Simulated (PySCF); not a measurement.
The 10-electron isoelectronic series, spin-free X2C

All values are computed (PySCF 2.14, energy differences of UHF-based or UKS calculations, no spin-orbit coupling). Each ion has its own even-tempered basis scaled to its charge (18s13p5d5f4g for the first); frozen: nothing. Ionisation energies in eV, correlation energies of the ion in mhartree.

```tsv
ion	configuration	UHF	LDA	PBE	PBE0	r2SCAN	MP2 (all electrons)	E_corr MP2	NIST (with spin-orbit, Breit and QED)
Po⁷⁴⁺	[Ne] (1S)	21440.2	21431.7	21434.1	21436.1	21441.6	21442.2	-495.6	20670 ± 90 (t)
At⁷⁵⁺	[Ne] (1S)	22028.9	22020.3	22022.8	22024.8	22030.3	22030.9	-499.2	21210 ± 100 (t)
Rn⁷⁶⁺	[Ne] (1S)	22626.9	22618.1	22620.7	22622.8	22628.4	22629.0	-502.6	21770 ± 110 (t)
Fr⁷⁷⁺	[Ne] (1S)	23234.3	23225.4	23228.0	23230.1	23235.8	23236.4	-506.1	22330 ± 120 (t)
Ra⁷⁸⁺	[Ne] (1S)	23851.2	23842.1	23844.8	23846.9	23852.7	23853.2	-509.7	22900 ± 120 (t)
Ac⁷⁹⁺	[Ne] (1S)	24477.6	24468.3	24471.1	24473.2	24479.1	24479.6	-513.5	23480 ± 140 (t)
Th⁸⁰⁺	[Ne] (1S)	25113.6	25104.2	25107.0	25109.2	25115.2	25115.7	-517.3	24060 ± 150 (t)
Pa⁸¹⁺	[Ne] (1S)	25759.4	25749.7	25752.7	25754.9	25761.0	25761.4	-521.3	24660 ± 160 (t)
U⁸²⁺	[Ne] (1S)	26414.9	26405.1	26408.2	26410.4	26416.6	26417.0	-525.4	25260 ± 170 (t)
Np⁸³⁺	[Ne] (1S)	27080.4	27070.4	27073.6	27075.8	27082.1	27082.5	-529.7	25870 ± 190 (t)
```

Each ion has its own basis, so a series isn't perfectly smooth.

NIST values marked (s) are semi-empirical, (t) theoretical. Open shells are high-spin determinants of the terms that Hund's rules give.

Spin-orbit coupling of the open shells is absent from the calculated values and included in NIST's; it grows fast with Z.

At high Z the X2C-1e correlation energies are inflated by the missing two-electron picture change in the 1s pairs.
